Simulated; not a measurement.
Results of a calculation; reference values are marked as such.
Valence configurations of Md II (all share [Rn]). Code: a radial shooting solver on a logarithmic mesh with Libxc functionals. Model: Dirac Kohn-Sham, PBEsol, spin-unpolarised, spherical densities, finite nucleus; open shells fill j = l - 1/2 first; Fermi nuclear charge, rms radius 5.89 fm (estimated from 0.836 A^(1/3) + 0.57 fm). Energies are relative to 5f13 7s1; eigenvalues in eV.

valence           E (eV)  e(5f5/2)  e(5f7/2)  e(6d3/2)  e(7p1/2)  e(7s1/2)
5f13 7s1           0.000   -13.351   -11.208         -         -    -9.660
5f12 6d1 7s1       6.154   -17.861   -15.613    -7.927         -   -10.536
5f13 6d0.5 7s0.5   1.573   -12.769   -10.629    -6.190         -    -9.372
5f12 7s2           3.673   -19.386   -17.133         -         -   -11.215
5f12 7s1 7p1       7.852   -20.544   -18.289         -    -7.658   -11.872
5f12.5 7s1.5       1.290   -16.295   -14.097         -         -   -10.454
5f13 7p1           3.677   -14.576   -12.430         -    -6.685         -
5f12.5 7s0.5 7p1   5.218   -17.486   -15.285         -    -7.182   -11.139
5f11 6d1 7s1 7p1  18.017   -25.199   -22.839   -11.051    -8.051   -12.554
5f12.5 6d0.5 7s1   2.698   -15.602   -13.407    -7.261         -   -10.129

NIST lists [Rn] 5f13 7s1 as the ground configuration; this level of theory agrees among the configurations tried. The energies are those of spherical spin-averaged densities, not of single terms.

Time and hardware: 10 timed runs behind this needed 0.3 to 0.48 s of wall time each (median 0.34 s), on one thread of Intel Xeon Platinum 8259CL. The hosts were shared with other jobs, which can slow a run.
